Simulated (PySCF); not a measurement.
An unknown is described by computed data only.

Formula: C4H13BCl2N2Si.

| Property | Result |
| --- | --- |
| Dipole | 2.69 D [CAM-B3LYP/def2-SVPD] |
| 1H NMR | chemical shifts (computed TMS as zero) by class: 4.05 (2 H), 2.38 (2 H), 2.35 (6 H), 2.32 (3 H) ppm [GIAO HF/pcSseg-1] |
| Polarisability | 132.9 au [CAM-B3LYP/def2-SVPD] |
| 13C NMR | chemical shifts (computed TMS as zero) by class: 40.8 (1 C), 34.6 (2 C), 31.7 (1 C) ppm [GIAO HF/pcSseg-1] |
| Rotational structure | rotational constants A, B, C: 1.481, 0.424, 0.374 GHz [PBE0-D3(BJ)/def2-SVP] |
| NMR, other nuclei | isotropic shieldings of nuclei other than C and H, by class: 65 (1 B), 261 (1 N), 279 (1 N), 414 (1 Si), 808 (2 Cl) ppm [GIAO HF/pcSseg-1] |

The electronic properties come from PySCF, for the isolated species, density fitting. Levels stand in brackets. Isolated species at its PBE0-D3(BJ)/def2-SVP geometry (one conformer only). NMR values are class means; diastereotopic atoms form classes of their own.

Q: What is the compound? Reason from the data.

A: Numbering: `[CH3:1][N:2]([CH3:3])[SiH2:4][N:5]([CH3:6])[CH2:7][B:8]([Cl:9])[Cl:10]`. 4 carbons fall into 3 classes; from least to most shielded: sp3 carbon bound to nitrogen [C7] (40.8 ppm), N-methyl carbon [C1/C3] (34.6 ppm, 2 C, up to 2.3 ppm apart in this geometry), N-methyl carbon [C6] (31.7 ppm). Hydrogen classes from least to most shielded: 2 H on an SiH2 silicon, Si4 (4.05 ppm), 2 H on an sp3 carbon bound to nitrogen, C7 (2.38 ppm, a mean of values up to 0.6 ppm apart in this geometry), 6 H on 2 N-methyl carbons, C1/C3 (2.35 ppm, a mean of values up to 0.7 ppm apart in this geometry), 3 H on an N-methyl carbon, C6 (2.32 ppm, a mean of values up to 0.7 ppm apart in this geometry). The other shieldings belong to: 65 ppm, three-coordinate boron [B8]; 261 ppm, silicon-bound nitrogen [N2]; 279 ppm, silicon-bound nitrogen [N5]; 414 ppm, SiH2 silicon [Si4]; 808 ppm, chlorine bonded to B [Cl9/Cl10]. The optimised geometry has point group C1 and is an asymmetric top. Structure: `CN(C)[SiH2]N(C)CB(Cl)Cl`. The assignments are read from this structure; whether some other isomer fits the data as well wasn't checked.

Conformer computed: `[CH3:1][N:2]([CH3:3])[SiH2:4][N:5]([CH3:6])[CH2:7][B:8]([Cl:9])[Cl:10]`: C1–N2–Si4–N5 55°, N2–Si4–N5–C6 41°, Si4–N5–C7–B8 -87°, N5–C7–B8–Cl9 -87°.

Wall-clock times with 23 atoms in the input: HF/pcSseg-1 NMR shielding, 42 s; TDDFT CAM-B3LYP/def2-SVPD, 9.7 min; PBE0-D3(BJ)/def2-SVP geometry optimisation, 11 min. They ran on one thread of Arm Neoverse V2. Each time covers all that its run computed. The hosts were shared with other jobs.
